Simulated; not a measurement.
Values are calculated unless marked as measured or tabulated.
Task: All-electron atom: Pu7+ in [Hg] 5f3 6p4. Code: a radial shooting solver on a logarithmic mesh with Libxc functionals. Model: Dirac Kohn-Sham, LDA (Slater exchange, Perdew-Wang correlation), spin-unpolarised, spherical densities, point nucleus; open shells fill j = l - 1/2 first.

Spin-orbit splittings of the eigenvalues, e(l+1/2) - e(l-1/2), with zeta = 2 splitting/(2l+1) and mean radii in bohr:

| shell | occ. | splitting (eV) | zeta (eV) | <r> j=l-1/2 | <r> j=l+1/2 |
|---|---|---|---|---|---|
| 2p | 6 | 4261 | 2840 | 0.04413 | 0.05465 |
| 3p | 6 | 987.2 | 658.2 | 0.1337 | 0.1526 |
| 3d | 10 | 197.8 | 79.14 | 0.1314 | 0.1369 |
| 4p | 6 | 260.6 | 173.7 | 0.3070 | 0.3442 |
| 4d | 10 | 47.57 | 19.03 | 0.3399 | 0.3509 |
| 4f | 14 | 12.64 | 3.612 | 0.3378 | 0.3431 |
| 5p | 6 | 64.20 | 42.80 | 0.6615 | 0.7399 |
| 5d | 10 | 9.709 | 3.884 | 0.8179 | 0.8441 |
| 5f | 3 | 1.436 | 0.4102 | 1.126 | 1.144 |
| 6p | 4 | ? | ? | 1.442 | 1.602 |

Estimate the 6p splitting.

Result: 13.59 eV (zeta = 9.057 eV).

The calculation behind this took 0.18 s on one thread (processor not recorded).
